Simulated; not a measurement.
The gradient vanishes at this geometry of linear [HSiO]+ (H bonded to Si, not the SiOH+ isomer).

```xyz
3

O      1.4936    -0.0515     0.0216
Si    -0.0064     0.0002    -0.0001
H     -1.4871     0.0513    -0.0215
```
Charge +1, spin multiplicity 1.

**Question.** Is this stationary point a minimum or a saddle point for frozen-core CCSD(T)/def2-TZVP, unrestricted as run? Give the evidence from the Hessian.

**Answer.** Minimum. Harmonic wavenumbers (cm⁻¹): 410, 410, 1266, 2236. No other multiplicity that converged ends lower. At this point <S²> of the reference = 0.00. The T1 diagnostic is 0.032, a warning sign for a single-reference method.
